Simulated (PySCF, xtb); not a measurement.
B(H)3(CO) (CH3BO), SMILES B.[C-]#[O+] (of its parts, which are bonded in the computed structure), neutral, multiplicity 1. Atoms are numbered in the order given.

```xyz
6

B      0.0000     0.0000    -1.3296
H     -1.0163    -0.5868    -1.6486
H      0.0000     1.1735    -1.6486
H      1.0163    -0.5868    -1.6486
O      0.0000     0.0000     1.3182
C      0.0000     0.0000     0.1747
```

The structure is a stationary point at PBE-D3(BJ)/def2-TZVP. The isomer is the one that the SMILES or the coordinates give; other isomers of the formula were not compared.

Calculation: PySCF with IEF-PCM-B3LYP/def2-SVP.

The values are the electrostatic part of the solvation free energy, E(continuum) − E(gas) at the gas-phase geometry, in a cavity of scaled van der Waals radii (PySCF's table); cavitation and dispersion terms are not included. In vacuum the orbital gap is 7.55 eV. The dipole moment in vacuum is 1.41 D.

Problem. Estimate the values in water (ε = 78.36), 2-propanol (ε = 19.26), dimethylsulfoxide (ε = 46.83). (The exact figures need the calculation; the answer reports its results.)

Solution. 
```
solvent                ε  ΔG(elec) (kcal/mol)  dipole (D)  gap (eV)
-----------------  -----  -------------------  ----------  --------
water              78.36                 -1.8        1.85      7.71
2-propanol         19.26                 -1.7        1.82      7.70
dimethylsulfoxide  46.83                 -1.8        1.84      7.71
```

For comparison, GFN2-xTB/ALPB(water) (xtb, at the GFN2-xTB geometry, all terms of that model) gives 1.2 kcal/mol.
